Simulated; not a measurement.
Results of a calculation; reference values are marked as such.
The seaborgium ion Sg4+, configuration [Rn] 5f14 6d2.

Code: a radial shooting solver on a logarithmic mesh with Libxc functionals. Model: Dirac Kohn-Sham, PBE, spin-unpolarised, spherical densities, finite nucleus; open shells are shared between the two j in proportion to 2j + 1; Fermi nuclear charge, rms radius 5.97 fm (estimated from 0.836 A^(1/3) + 0.57 fm).

Energy parts (eV):
| part | energy |
|---|---|
| total | -1108657.87 |
| kinetic | 1495358.70 |
| electron-nucleus | -2985667.49 |
| Hartree | 398729.19 |
| exchange-correlation | -17078.28 |

Orbitals (lengths in bohr, moments of r in powers of bohr; r(max) is where P^2 peaks):
1s1/2: occ. 2; eigenvalue (eV) -165157.2; r(max) 0.006081; <r> 0.01088
2s1/2: occ. 2; eigenvalue (eV) -32712.30; r(max) 0.03845; <r> 0.04470
2p1/2: occ. 2; eigenvalue (eV) -31781.50; r(max) 0.02596; <r> 0.03523
2p3/2: occ. 4; eigenvalue (eV) -23810.76; r(max) 0.03692; <r> 0.04757
3s1/2: occ. 2; eigenvalue (eV) -8649.017; r(max) 0.1098; <r> 0.1176
3p1/2: occ. 2; eigenvalue (eV) -8203.599; r(max) 0.1004; <r> 0.1093
3p3/2: occ. 4; eigenvalue (eV) -6300.953; r(max) 0.1218; <r> 0.1313
3d3/2: occ. 4; eigenvalue (eV) -5602.716; r(max) 0.09254; <r> 0.1122
3d5/2: occ. 6; eigenvalue (eV) -5255.856; r(max) 0.09793; <r> 0.1184
4s1/2: occ. 2; eigenvalue (eV) -2414.429; r(max) 0.2432; <r> 0.2528
4p1/2: occ. 2; eigenvalue (eV) -2201.270; r(max) 0.2377; <r> 0.2488
4p3/2: occ. 4; eigenvalue (eV) -1671.507; r(max) 0.2774; <r> 0.2898
4d3/2: occ. 4; eigenvalue (eV) -1337.772; r(max) 0.2636; <r> 0.2820
4d5/2: occ. 6; eigenvalue (eV) -1247.467; r(max) 0.2741; <r> 0.2933
4f5/2: occ. 6; eigenvalue (eV) -808.1003; r(max) 0.2262; <r> 0.2738
4f7/2: occ. 8; eigenvalue (eV) -782.1883; r(max) 0.2307; <r> 0.2791
5s1/2: occ. 2; eigenvalue (eV) -615.5876; r(max) 0.4890; <r> 0.5067
5p1/2: occ. 2; eigenvalue (eV) -523.7721; r(max) 0.4958; <r> 0.5181
5p3/2: occ. 4; eigenvalue (eV) -379.4225; r(max) 0.5726; <r> 0.6018
5d3/2: occ. 4; eigenvalue (eV) -245.4186; r(max) 0.5984; <r> 0.6469
5d5/2: occ. 6; eigenvalue (eV) -224.4407; r(max) 0.6214; <r> 0.6739
6s1/2: occ. 2; eigenvalue (eV) -130.3975; r(max) 1.001; <r> 1.080
6p1/2: occ. 2; eigenvalue (eV) -100.4654; r(max) 1.066; <r> 1.173
6p3/2: occ. 4; eigenvalue (eV) -74.6988; r(max) 1.269; <r> 1.410
5f5/2: occ. 6; eigenvalue (eV) -71.9686; r(max) 0.6974; <r> 0.8480
5f7/2: occ. 8; eigenvalue (eV) -68.2462; r(max) 0.7119; <r> 0.8707
6d3/2: occ. 0.8; eigenvalue (eV) -41.3559; r(max) 1.577; <r> 1.838
6d5/2: occ. 1.2; eigenvalue (eV) -39.2308; r(max) 1.656; <r> 1.927

The highest occupied level is 6d5/2 at -39.231 eV. The electron density at the nucleus is 2.052e+07 e/bohr^3.

Timing: the calculation behind this took 0.27 s of wall time on one thread (processor not recorded).
